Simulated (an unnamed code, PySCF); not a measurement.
Linear HNB (H on nitrogen, SMILES [B]=N), doublet, geometry from GFN2-xTB. Base run: CASSCF(5,4)/STO-3G run with PySCF.

Input for PySCF:
```python
from pyscf import gto, scf, mcscf
import numpy

mol = gto.M(
    atom='''
B    -0.000000   -0.000000   -0.840652
N     0.000000    0.000000    0.401297
H     0.000000    0.000000    1.394185
''',
    basis='sto-3g',
    charge=0,
    spin=1,
    verbose=4,
)

mf = scf.ROHF(mol)
mf.kernel()
mc = mcscf.CASSCF(mf, 4, 5)
mc.fix_spin_(ss=0.75)
mc.kernel()
occ = numpy.linalg.eigvalsh(mc.fcisolver.make_rdm1(mc.ci, mc.ncas, mc.nelecas))[::-1]
ss = mc.fcisolver.spin_square(mc.ci, mc.ncas, mc.nelecas)[0]
print('natural occupations', occ.round(4), ' <S^2>', round(ss, 4))
```

Programs used: unnamed code, PySCF; a row that names a program was run with it.

The base run was repeated with changes; each row names its change, and settings that it needs were set with it.

```csv
change,ΔE vs base (kcal/mol),natural occupations,<S^2> of the state
base,0.000,2.00 1.92 1.00 0.08,0.75
conv_tol = 1e-5,0.000,2.00 1.92 1.00 0.08,0.75
fix_spin_ = off,0.000,2.00 1.92 1.00 0.08,0.75
correction = SC-NEVPT2,-53.33,2.00 1.92 1.00 0.08,0.75
"active space = 7 electrons, 6 orbitals",-33.73,2.00 1.92 1.92 1.00 0.08 0.08,0.75
"active space = 5 electrons, 7 orbitals",-33.76,1.92 1.92 1.00 0.07 0.07 0.00 0.00,0.75
state_average = 2 states,(withheld),-,-
code = unnamed,(withheld),-,-
"active space = 5 electrons, 6 orbitals",-33.42,1.92 1.92 1.00 0.07 0.07 0.00,0.75
solver = newton,0.000,2.00 1.92 1.00 0.08,0.75
"code = unnamed; correction = SC-NEVPT2, all electrons",(withheld),-,-
```

Q: What belongs in the gaps?

A: 
- state_average = 2 states, ΔE vs base (kcal/mol): 5.16
- code = unnamed, ΔE vs base (kcal/mol): -1.50
- code = unnamed; correction = SC-NEVPT2, all electrons, ΔE vs base (kcal/mol): -54.87

Active orbitals are taken around the Fermi level unless the row says otherwise; CASSCF can end in different local minima, and two programs can end on different orbitals. Here the unnamed code ended on a different, lower CASSCF(5,4) solution than the base run: the -1.50 kcal/mol is the gap between two solutions, not a difference of method, and the unnamed-code NEVPT2 row carries about the same offset. The base run correlates only one of the two degenerate π bonds (one 1.92/0.08 pair), which breaks the cylindrical symmetry; the larger active spaces correlate both. State-averaged rows give the lowest state.

Open shells are given as the SCF converged; they aren't shown to be the lowest states, and a large step between rows can be another state.
